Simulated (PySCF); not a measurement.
**CH8F2GeOSi2**

CH8F2GeOSi2 is a molecule drawn to mimic a surface site (built as: Si site whose three back bonds go to CH2SiH3, OGeH3, F; end group F), neutral, singlet. The structure, one conformer, was relaxed in the gas phase by PBE0-D3(BJ)/def2-SVP. No frequency run checks that it is a minimum.

SMILES: F[Si](F)(C[SiH3])[O][GeH3]

Coordinates in Å:
```
Si1    -0.611   -1.102   -0.444
C2      1.198   -1.254   -0.152
Si3     1.884   -0.087    1.161
O4     -1.010    0.302   -1.156
Ge5    -1.906    1.788   -0.721
F6     -1.407   -1.213    0.960
F7     -1.146   -2.327   -1.345
H8      1.443   -2.291    0.131
H9      1.710   -1.049   -1.108
H10     1.480    1.321    0.857
H11     3.376   -0.158    1.189
H12     1.354   -0.452    2.508
H13    -1.230    2.913   -1.514
H14    -1.776    1.999    0.795
H15    -3.369    1.587   -1.144
```

Shieldings: GIAO PBE0/pcSseg-1. Shifts are against computed references at the same level: C TMS (σ 184.4 ppm), H TMS (σ 31.27 ppm), Si TMS (σ 352.0 ppm). Core levels by delta-SCF with SCAN, pcX-2 on the ionised atom and pcseg-1 elsewhere, spin-free X2C (2p3/2 is the spin-free 2p value less a third of a first-order spin-orbit splitting); from the vacuum level, for chosen atoms.

Give the NMR and core-level values of the distinct atoms.


| atoms | bonded to | σ (ppm) | δ (ppm) | core level (eV) |
| --- | --- | --- | --- | --- |
| Si1 | 1 C + 2 F + 1 O | 396.6 | -44.6 | 2p3/2 108.79 |
| C2 | 2 Si + 2 H | 196.2 | -11.8 | 1s 290.40 |
| Si3 | 1 C + 3 H | 421.2 | -69.2 | - |
| O4 | 1 Ge + 1 Si | 299.3 | - | 1s 537.90 |
| Ge5 | 1 O + 3 H | 1406.3 | - | - |
| F6 | 1 Si | 317.6 | - | 1s 692.45 |
| F7 | 1 Si | 308.7 | - | 1s 692.39 |
| H8 | 1 C | 31.31 | -0.04 | - |
| H9 | 1 C | 31.32 | -0.05 | - |
| H10 H11 H12 | 1 Si | 27.27 | 4.00 | - |
| H13 H14 H15 | 1 Ge | 26.00 | 5.26 | - |

Values are those of this one static structure, with the three H of a rotating XH3 group averaged; atoms that internal rotation interchanges would show their mean in an NMR spectrum.

By CAM-B3LYP/def2-SVPD (TDDFT singlets, Tamm-Dancoff triplets, ionisation by delta-SCF), where does absorption start, and what does vertical ionisation take?

The lowest singlet lies at 7.52 eV (f 0.008), the strongest of the first 6 at 8.47 eV (f 0.083), the lowest triplet at 7.11 eV; vertical ionisation takes 11.19 eV.

Shieldings and excitations lack spin-orbit coupling, which matters at and next to atoms heavier than Zn.

Run times: 3 timed runs behind this (inputs of 15 atoms) needed 37 s to 7.6 min of wall time each, on one thread of Arm Neoverse V2. Among them: PBE0/pcSseg-1 NMR shielding, 37 s; TDDFT CAM-B3LYP/def2-SVPD, 7.6 min. This isn't a like-for-like benchmark. The hosts were shared with other jobs, which can slow a run.
